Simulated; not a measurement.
# Four-centre ligand exchange

Start structure (CH₇FSSi, closed shell), relaxed at PBE0-D4/def2-TZVP:

Si1  (-0.209, 0.401, -0.278)
S2  (0.579, -1.610, -0.398)
H3  (-0.455, 0.745, -1.699)
H4  (-1.489, 0.370, 0.471)
C5  (1.009, 1.561, 0.519)
H6  (-1.438, -2.417, -0.743)
F7  (-2.341, -2.643, -0.853)
H8  (0.572, -1.822, 0.929)
H9  (0.603, 2.577, 0.534)
H10  (1.216, 1.264, 1.549)
H11  (1.952, 1.573, -0.032)
(Å)

The step: CH₆SSi ([CH3][SiH2][SH]) + HF → CH₅FSi ([CH3][SiH2][F]) + H₂S; bonds formed: Si1–F7, S2–H6; bonds broken: Si1–S2, H6–F7. Basis: def2-TZVPP and def2-QZVPP; cores frozen in the correlated methods. Extrapolation: Hartree–Fock as exp(−7.88 √X), correlation as X^−2.97. Energies below are by CCSD(T) at an estimated basis limit (MP2 extrapolated from triple and quadruple zeta, plus CCSD(T) − MP2 in triple zeta).

Task: What are the electronic barrier and the energy of the step, from the start structure to the end structure? (Judge from chemistry; the value comes from the calculation.)

Result: The calculation gives: Barrier 1.422 eV; step energy -0.655 eV (downhill); reverse barrier, their difference, 2.077 eV. Barrier and step energy count from the start structure, the reverse barrier from the end structure.

The saddle point: One imaginary mode of 570i cm⁻¹.
```
  pair  start (Å)  saddle (Å)  end (Å)
Si1–F7       3.76        1.97     1.61
 S2–H6       2.20        1.64     1.34
Si1–S2       2.16        2.45     4.03
 H6–F7       0.94        1.12     2.39
```

Zero-point energy (harmonic, PBE0-D4): ZPE is 2.044 eV at the start and 1.970 eV at the saddle, so the barrier goes from 1.422 to 1.347 eV.

No T1 diagnostic of these runs exceeds 0.013.

Labels in which every atom is bracketed show which atoms are joined, not bond orders.

For scale, one of the runs: CCSD(T)/def2-TZVPP, 244 basis functions, launched by `dft run in.yaml --threads 4 --pin off --events-out ev --progress --plain --max-ram 9574MiB`. Time: 2.3 min of wall clock on 4 CPU threads of an Intel Xeon; the host was shared. Peak host memory: 4.7 GiB.
